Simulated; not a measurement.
Polarisabilities and homonuclear dispersion coefficients (atomic units). All-electron calculation, scalar-relativistic Kohn-Sham, LDA (Slater exchange, VWN5 correlation), spin-polarised, spherical densities, finite nucleus; open shells are filled with parallel spins first (spin-orbit coupling, left out, can overturn this in heavy ions); Fermi nuclear charge, rms radius of each element as measured or else 0.836 A^(1/3) + 0.57 fm. Program: a radial shooting solver on a logarithmic mesh with Libxc functionals. Response by self-consistent Sternheimer equations with the Hartree and adiabatic LDA kernel, the relativistic mass of each level held fixed and spin-orbit coupling left out. For heavy and open-shell atoms this level of theory can miss by tens of per cent. "Uncoupled" leaves out the induced potential. Quadrupole and octupole values are given only where no p, d or f shell is open.

species  configuration  alpha1 (bohr^3)  alpha1, uncoupled  alpha2 (bohr^5)  alpha3 (bohr^7)     C6    C8  recommended alpha1
Th        [Rn] 6d2 7s2            142.9              197.3                -                -   2565     -          217 +/- 54
Th+       [Rn] 6d1 7s2            81.90              136.6                -                -   1158     -                   -
Th2+      [Rn] 5f1 6d1            42.12              247.8                -                -  183.8     -                   -
Th3+          [Rn] 5f1            13.75              28.32                -                -  82.85     -                   -
Th4+              [Rn]            7.681              13.03            28.60            179.8  54.95  1024                   -
Th5+          [Hg] 6p5            6.257              10.47                -                -  39.73     -                   -
Th6+          [Hg] 6p4            5.120              8.495                -                -  28.85     -                   -

Recommended values: Schwerdtfeger and Nagle, table of static dipole polarisabilities (2023 update), measured or computed.

Cost: 7 timed runs behind this needed 1.6 to 1.9 s of wall time each (median 1.8 s), on one thread (processor not recorded).
